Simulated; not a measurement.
Series: H-ended zinc-blende III-V and SiC nanodots of 14 atoms. Isolated molecules, 0 K electronic values unless said otherwise. Each species was relaxed from one start; no search for lower structures was made at this level. The AlP dot (Al7P7H20) distorted on relaxing: two of its hydrogens lean over into unsymmetrical Al–H–Al bridges, and its values are for that structure. The other three keep the threefold symmetry of the zinc-blende cage. In the def2 sets, heavy atoms carry core potentials.

Method: PBE0-D3(BJ)/def2-SVP // PBE-D3(BJ)/def2-SVP run with an electronic-structure code.

```csv
species,HOMO–LUMO gap (eV),HOMO (eV),dipole moment (D)
AlP,5.97,[?],7.88
GaSb (Ga7Sb7H20 nanodot),4.83,-6.71,9.86
GaN (Ga7N7H20 nanodot),6.24,-6.71,[?]
SiC,7.69,[?],1.69
```

Q: Complete the blanks.

A: 
- AlP, HOMO (eV): -7.19
- GaN (Ga7N7H20 nanodot), dipole moment (D): 12.58
- SiC, HOMO (eV): -7.57
